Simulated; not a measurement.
The numbers below are computed, except where a source is named.
Fm39+, configuration [Kr] 4d10 4f14 5s1 (the NIST ground configuration).

Code: a radial shooting solver on a logarithmic mesh with Libxc functionals. Model: scalar-relativistic Kohn-Sham, BLYP, spin-polarised, spherical densities, finite nucleus; open shells are filled with parallel spins first (spin-orbit coupling, left out, can overturn this in heavy ions); Fermi nuclear charge, rms radius 5.89 fm (estimated from 0.836 A^(1/3) + 0.57 fm).

Energy parts (Ry):
| part | energy |
|---|---|
| total | -67833.9267 |
| kinetic | 83178.1128 |
| electron-nucleus | -168436.1968 |
| Hartree | 18419.7983 |
| exchange-correlation | -995.6409 |

Orbitals (lengths in bohr, moments of r in powers of bohr; r(90%) holds 90 % of the orbital's charge):
orbital  occ.  eigenvalue (Ry)  r(90%)  <1/r>       <r^4>
1s up       1        -10579.88  0.0224  143.7   1.239e-07
1s down     1        -10579.84  0.0224  143.7   1.239e-07
2s up       1        -2124.630  0.0789  33.96  0.00001620
2s down     1        -2124.604  0.0789  33.96  0.00001620
2p up       3        -1727.662  0.0788  26.93  0.00001620
2p down     3        -1727.637  0.0788  26.93  0.00001620
3s up       1        -621.6061   0.191  12.43   0.0005658
3s down     1        -621.5805   0.191  12.43   0.0005658
3p up       3        -513.2904   0.204  10.48   0.0007217
3p down     3        -513.2650   0.204  10.48   0.0007217
3d up       5        -431.4838   0.192  9.623   0.0005616
3d down     5        -431.4586   0.192  9.623   0.0005616
4s up       1        -233.1591   0.394  5.508     0.01051
4s down     1        -233.1125   0.394  5.509     0.01050
4p up       3        -197.3333   0.431  4.751     0.01489
4p down     3        -197.2762   0.431  4.753     0.01486
4d up       5        -165.8020   0.451  4.314     0.01742
4d down     5        -165.7345   0.450  4.316     0.01737
4f up       7        -134.4083   0.443  4.003     0.01577
4f down     7        -134.3427   0.442  4.006     0.01570
5s up       1        -116.8978   0.721  2.813      0.1207
5s down     0        -116.6329   0.722  2.812      0.1214

The highest occupied level is 5s up at -1590.5 eV. The electron density at the nucleus is 1.367e+07 e/bohr^3 (large components only). The density falls to 0.001 e/bohr^3 at r = 1.09 bohr. The spin density at the nucleus is 21288 e/bohr^3 (1s 58, 2s 18, 3s 8, 4s -10, 5s 21214). For comparison, the ionisation energy in NIST's Atomic Spectra Database is 1600 eV (theoretical). In exact Kohn-Sham theory the highest level is minus the ionisation energy, but local and semilocal functionals leave it too shallow, through self-interaction and a potential that decays too fast; potentials with the right tail come closer. Spin moment in Bohr magnetons: 1.

The calculation behind this needed 0.3 s on one thread (processor not recorded).
